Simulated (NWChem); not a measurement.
|  | SMILES | formula | geometry optimised at |
|---|---|---|---|
| A | [F][Ga]([Cl])[F] | GaClF2 | PBE0/def2-SVP |
| B | CCSCC | C4H10S | PBE0/def2-SVP |
| C | [F][Mo]([F])([F])([F])([F])[F] | MoF6 | PBE0/def2-SVP |
| D | Cl[Si@H]1[SiH2]C[SiH2][SiH2]1 | CH9ClSi4 | PBE0/def2-SVP |

**Question.** Rank by dipole moment, lowest first, as NWChem gives it at B3LYP/def2-TZVP; def2 core potentials past Kr. Flexible species stand in one conformer each, which need not be the lowest.

**Answer.** C (0.00 D), A (0.98 D), D (1.29 D), B (1.56 D)
